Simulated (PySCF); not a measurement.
Compound: RuCp(CO)2Cl, C₇H₅ClO₂Ru (singlet state).
Bonds: Ru1–C2, Ru1–C3, Ru1–C4, Ru1–C5, Ru1–C6, Ru1–C12, Ru1–C14, Ru1–Cl16, C2–C3, C2–C6, C3–C4, C4–C5, C5–C6, C12–O13, C14–O15. Hydrogens: H7 on C2; H8 on C3; H9 on C4; H10 on C5; H11 on C6.

Method: PySCF 2.14.0, PBE0-D3(BJ)/def2-SVP geometry optimisation, gas phase, def2 core potentials past Kr; density fitting, grid level 1; the optimiser is geomeTRIC in internal coordinates, started from a GFN2-xTB structure with every atom displaced at random (about 0.03 Å).

Step 0: E = -26511.8118 eV
```
atom  x, y, z in Å  |  force x, y, z in eV/Å
Ru1     0.0365   -0.1351   -0.7938   -2.026   3.151   1.107
C2     -1.2843    0.0713    1.0604    1.152   0.074   0.313
C3     -0.3050    1.0688    1.0858    4.988   0.108   0.194
C4      1.1109    0.4178    1.1105   -8.304  -2.245  -1.062
C5      0.7560   -1.0141    1.0600    1.652   1.080   1.243
C6     -0.6485   -1.1689    1.0786   -0.030  -1.774   0.529
H7     -2.2947    0.2572    1.2170   -2.132   0.192  -0.141
H8     -0.3507    2.1540    1.2406   -0.570  -0.209  -0.403
H9      1.9674    0.8980    1.3391    3.319   1.635   0.397
H10     1.4946   -1.7736    1.2895   -0.028  -0.453  -0.353
H11    -1.1696   -2.1448    1.1923    0.381   0.643  -0.500
C12     1.4725   -0.1055   -1.8982   -5.592  -0.566   4.296
O13     2.3223   -0.0646   -2.5746    6.788   0.329  -5.257
C14    -0.8412    1.2305   -1.8801    2.675  -4.218   2.635
O15    -1.2575    2.0548   -2.4906   -1.885   3.246  -2.255
Cl16   -1.0431   -1.7798   -1.9701   -0.389  -0.993  -0.744
```

Step 1: E = -26513.0446 eV
```
atom  x, y, z in Å  |  force x, y, z in eV/Å
Ru1     0.0081   -0.1069   -0.7747   -0.705   0.877  -0.162
C2     -1.2745    0.0891    1.0985   -0.526   0.110   0.132
C3     -0.2606    1.0876    1.0899    1.496  -0.626   0.164
C4      1.0034    0.3968    1.1068   -0.257   0.357   0.335
C5      0.7642   -1.0245    1.0979    0.150   0.418   0.709
C6     -0.6453   -1.1798    1.1057    0.091  -0.360   0.312
H7     -2.3410    0.2820    1.2231    0.019  -0.133  -0.342
H8     -0.3088    2.1714    1.1935   -0.411  -0.032  -0.221
H9      1.9418    0.9127    1.3061    0.201  -0.144  -0.391
H10     1.5140   -1.7959    1.2759   -0.108  -0.023  -0.292
H11    -1.1536   -2.1393    1.1570   -0.130  -0.033  -0.274
C12     1.4991   -0.0910   -1.9097   -1.138  -0.207   0.819
O13     2.4019   -0.0558   -2.5938    0.992   0.045  -0.694
C14    -0.8224    1.1990   -1.8390    0.778  -1.008   0.449
O15    -1.2837    2.0377   -2.4460   -0.588   0.797  -0.509
Cl16   -1.0770   -1.8170   -2.0248    0.136  -0.039  -0.035
```

Task: Estimate the geometry and energy of step 2. (The exact step hangs on the optimiser's Hessian estimate; all steps are aligned on step 1, rigid shifts and turns removed.)

Result: E = -26513.1800 eV, largest force 0.559 eV/Å
```
atom  x, y, z in Å  |  force x, y, z in eV/Å
Ru1    -0.0034   -0.0878   -0.7554   -0.354   0.111  -0.205
C2     -1.2827    0.0888    1.1021    0.084  -0.003   0.093
C3     -0.2303    1.0661    1.0984   -0.070   0.401   0.155
C4      1.0188    0.4047    1.1121    0.375  -0.037   0.413
C5      0.7615   -1.0061    1.1344    0.016  -0.251   0.349
C6     -0.6511   -1.1849    1.1223    0.244   0.093   0.204
H7     -2.3574    0.2789    1.1691    0.192  -0.021  -0.199
H8     -0.3088    2.1489    1.1657   -0.301   0.067  -0.146
H9      1.9842    0.9097    1.2419   -0.178  -0.237  -0.249
H10     1.5076   -1.7854    1.2722   -0.012  -0.085  -0.224
H11    -1.1631   -2.1444    1.1206   -0.022  -0.040  -0.149
C12     1.4871   -0.0871   -1.8858    0.082  -0.135  -0.066
O13     2.4084   -0.0588   -2.5650   -0.143   0.000   0.138
C14    -0.8184    1.1958   -1.8232    0.005   0.138  -0.142
O15    -1.3127    2.0337   -2.4240   -0.054  -0.030   0.007
Cl16   -1.0741   -1.8063   -2.0190    0.139   0.028   0.021
```

The energy changes by -0.1354 eV. The first-order estimate −F·Δx gives -0.2338 eV and the mean of the old and new forces, exact on a quadratic surface, -0.1344 eV. The step makes an angle of 63° with the force vector and moves no atom by more than 0.077 Å.

The cost below is that of the whole optimisation. The run took 26 min wall, 23 min CPU on Intel Xeon at 2.50 GHz, one thread (shared host), and the process peaked at 0.98 GiB of memory.
